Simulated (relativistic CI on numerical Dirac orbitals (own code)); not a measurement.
# What each ingredient does to the levels of Bk62+

Base calculation: Dirac-Coulomb-Breit CI, orbitals from a KLI potential per configuration, a model potential for QED, unscaled Slater integrals.

Configurations in the expansion (outside the closed core [Ar] 3d10): 4s2 4p5, 4s2 4p4 4d, 4s 4p6, 4s2 4p4 4f, 4s 4p5 4d, 4s 4p5 4f, 4s2 4p3 4d 4f, 4s 4p4 4d2, 4p6 4d, 4p6 4f, 4s 4p4 4f2, 4p5 4d 4f, 4s2 4p4 5s, 4s2 4p3 4f 5s, 4s2 4p4 5p, 4s 4p4 4d 5s, 4p6 5s, 4s2 4p4 5d, 4s 4p5 5s, 4s2 4p4 5f, 4s 4p5 5p, 4s2 4p4 5g, 4p5 4f 5s, 4s 4p5 5d, 4s2 4p4 6s, 4s 4p5 5f, 4s2 4p4 6p, 4s2 4p3 4d2, 4s2 4p2 4d3, 4s2 4p2 4d2 4f, 4s 4p3 4d3, 4s 4p3 4d2 4f, 4s2 4p2 4d2 5s, 4p5 4d2, 4p4 4d3, 4p4 4d2 4f, 4p4 4d2 5s, 4p5 4d 5s, 4p4 4d 4f 5s, 4p4 4d 5s2, 4s2 4p3 5s2, 4s2 4p2 4d 5s2, 4s2 4p2 4f 5s2, 4s 4p3 4d 5s2, 4s 4p3 4f 5s2. Double excitations out of closed p, d and f shells are left out; levels of such configurations are missing from the list, as are those of other unlisted configurations, and high levels can miss mixing partners. These lack a partner that the ground configuration has and come out too high: 4s2 4p4 5p, 4s2 4p4 5d, 4s 4p5 5s, 4s2 4p4 5f, 4s 4p5 5p.

The lowest level and the first level of each name with at least 55 % of one term (blank where a level has no safe partner in the second run):

| Level | Base (eV) | Shift (eV) |
| --- | --- | --- |
| 4s2 4p5 2P°_3/2 | 0.000 | 0.000 |
| 4s2 4p4 4d 2D_3/2 | 254.194 | -0.587 |
| 4s2 4p4 4d 4F_9/2 | 317.853 | +0.895 |
| 4s2 4p4 4d 2P_1/2 | 324.159 | +0.488 |
| 4s2 4p4 4d 2D_5/2 | 337.349 | -0.946 |
| 4s2 4p5 2P°_1/2 | 406.719 | +0.330 |
| 4s 4p6 2S_1/2 | 583.535 | +2.116 |
| 4s2 4p4 4f 4G°_11/2 | 625.139 | +0.855 |
| 4s2 4p4 4d 4D_1/2 | 633.097 | +2.316 |
| 4s2 4p4 4d 2G_7/2 | 646.929 | +0.894 |

At this charge energies of transitions that change n are usually good to better than 1 %, and those within a shell (Δn = 0) to a few per cent.

Question: One thing was changed in a second run, which moved the levels as shown. Which?
A. valence Slater integrals scaled by 0.9
B. configuration mixing switched off
C. Breit term removed
D. QED terms removed
E. non-relativistic limit

Answer: A. Valence Slater integrals scaled by 0.9. Scaling acts on the splittings between terms and on the mixing, and leaves the fine structure of pure LS terms nearly alone; in jj coupling it moves the levels of one term differently.

LS names give the leading component of a level, which can be under half, so a name can repeat, a term be missing and a line seem to break the LS rules.

Run times: two timed runs behind this took 17 s of wall time each, on one thread of Intel Xeon Platinum 8488C (Sapphire Rapids). The hosts were shared, so the times are rough.
